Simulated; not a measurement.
## Reading a saddle point

A first-order saddle point of ZnSiH$_{6}$O, closed shell, PBE0-D4/def2-TZVP, with one imaginary mode of 1382i cm⁻¹:

```csv
atom,x (Å),y (Å),z (Å)
Zn1,-1.1469,0.2613,-0.3769
Si2,1.2615,-0.1083,0.5591
O3,-2.0869,-0.6595,-1.5743
H4,-0.3005,1.0723,0.6858
H5,-1.3756,1.6401,0.5835
H6,1.2264,-1.4718,1.1575
H7,1.9038,0.8006,1.5510
H8,2.1235,-0.1252,-0.6561
H9,-1.6055,-1.4095,-1.9294
```

Computed with an electronic-structure code (basis: def2-TZVPP and def2-QZVPP); correlated methods freeze the cores. The 3s and 3p shells of Cu and Zn are frozen; filled d shells are correlated. Extrapolation: Hartree–Fock as exp(−7.88 √X), correlation as X^−2.97.

Q: Which contacts change along the imaginary mode, and what lies on either side? (Judge from chemistry; the calculation decides.)

A: By the calculation: The step is ZnSiH₄O ([OH][Zn][SiH3]) + H₂ → ZnH₂O ([OH][ZnH]) + SiH₄, with the molecules in contact on both sides. Shortening one way: Zn1–H5, Si2–H4; lengthening the same way: Zn1–Si2, H4–H5.
```json
{"pair": "Zn1–H5", "one side (Å)": "2.80", "saddle (Å)": "1.70", "other side (Å)": "1.52"}
{"pair": "Si2–H4", "one side (Å)": "4.12", "saddle (Å)": "1.96", "other side (Å)": "1.50"}
{"pair": "Zn1–Si2", "one side (Å)": "2.34", "saddle (Å)": "2.61", "other side (Å)": "3.46"}
{"pair": "H4–H5", "one side (Å)": "0.75", "saddle (Å)": "1.22", "other side (Å)": "3.08"}
```

Q: Which side is lower, and how far does the saddle lie above each? (An estimate is asked for; the value comes from the calculation.)

A: By the calculation: The side with Zn1–Si2, H4–H5 short is lower by 0.48 kcal/mol; the saddle lies 51.09 kcal/mol above it and 50.61 kcal/mol above the other (CCSD(T) at an estimated basis limit (MP2 extrapolated from triple and quadruple zeta, plus CCSD(T) − MP2 in triple zeta); electronic energies).

No T1 diagnostic of these runs exceeds 0.018.

Labels in which every atom is bracketed show which atoms are joined, not bond orders.

For scale, one of the runs: CCSD(T)/def2-TZVPP, 221 basis functions, launched by `dft run in.yaml --threads 4 --pin off --events-out ev --progress --plain --max-ram 9574MiB`. Time: 86 s of wall clock on 4 CPU threads of an Arm Neoverse V1; the host was shared. Peak host memory: 3.3 GiB.
